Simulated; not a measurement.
Trial structure: [hexafluorodisilane]+ (intended: bonds 6 F–Si, 1 Si–Si), flat 2D drawing taken as the geometry.

```xyz
8

F     -0.8389     1.6778     0.0000
Si    -0.8389     0.0000     0.0000
F     -0.8389    -1.6778     0.0000
F     -2.5168     0.0000     0.0000
Si     0.8389     0.0000     0.0000
F      0.8389    -1.6778     0.0000
F      0.8389     1.6778     0.0000
F      2.5168     0.0000     0.0000
```
Charge +1, spin multiplicity 2.

Calculation: PBE/def2-TZVP, unrestricted.

The run did not converge; its last values are not results. Cause: geometry relaxation did not converge after 150 steps: max|allowed force component| = 6.67e-2 eV/Å (threshold 4.0e-3). From this flat, compressed start the Si–Si bond broke and the two SiF₃ fragments kept drifting apart: in the last frame the Si atoms are at x = −15.24 and +15.24 Å. Start from a geometry closer to equilibrium.

It made 150 energy evaluations.
